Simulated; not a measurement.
Results of a calculation; reference values are marked as such.
Os3+, 73 electrons, occupied as [Kr] 4d10 4f14 5s1 5p6 5d5 6s1 (not the ground configuration).

Level of theory: scalar-relativistic Kohn-Sham, PBE, spin-polarised, spherical densities, finite nucleus; open shells are filled with parallel spins first (spin-orbit coupling, left out, can overturn this in heavy ions); Fermi nuclear charge, rms radius 5.4126 fm (a radial shooting solver on a logarithmic mesh with Libxc functionals).

Energy parts (hartree):
part                       energy
total                 -17245.5346
kinetic                19106.2302
electron-nucleus      -42632.6001
Hartree                 6617.9257
exchange-correlation    -337.0903

Orbitals (lengths in bohr, moments of r in powers of bohr; r(max) is where P^2 peaks):
orbital  occ.  eigenvalue (hartree)      <r>   r(max)
1s up       1             -2715.257  0.01774  0.01103
1s down     1             -2715.250  0.01774  0.01103
2s up       1             -474.1125  0.07491  0.06340
2s down     1             -474.0948  0.07491  0.06340
2p up       3             -413.1349  0.06728  0.05219
2p down     3             -413.1197  0.06728  0.05219
3s up       1             -111.4290   0.1939   0.1788
3s down     1             -111.4201   0.1939   0.1788
3p up       3             -93.51550   0.1945   0.1774
3p down     3             -93.50589   0.1945   0.1774
3d up       5             -73.47450   0.1762   0.1444
3d down     5             -73.46076   0.1762   0.1445
4s up       1             -24.64964   0.4319   0.4048
4s down     1             -24.62905   0.4319   0.4049
4p up       3             -18.77193   0.4594   0.4251
4p down     3             -18.75119   0.4593   0.4252
4d up       5             -11.46609   0.4890   0.4346
4d down     5             -11.44053   0.4884   0.4347
5s up       1              -4.78728   0.9980   0.9119
5s down     0              -4.63514   0.9908   0.9063
4f up       7              -3.34675   0.5553   0.4056
4f down     7              -3.30548   0.5497   0.4053
5p up       3              -3.26561    1.145    1.024
5p down     3              -3.09012    1.138    1.017
5d up       5              -1.50499    1.531    1.287
5d down     0              -1.31752    1.548    1.280
6s up       1              -1.23436    2.353    2.150
6s down     0              -1.09297    2.401    2.182

The highest occupied level is 6s up at -33.589 eV. The configuration is held as typed, so some empty levels lie below it. The density falls to 0.001 e/bohr^3 at r = 3.63 bohr. Spin moment in Bohr magnetons: 7. Summed over all electrons, <r^2> = 40.19 bohr^2, which gives a Langevin (diamagnetic) susceptibility term of -31.8 x 10^-6 cm^3/mol. The spin density at the nucleus is 1291 e/bohr^3 (1s 4, 2s -2, 3s 1, 4s 3, 5s 1094, 6s 191).

Timing: the run behind this took 0.38 s on one thread (processor not recorded).
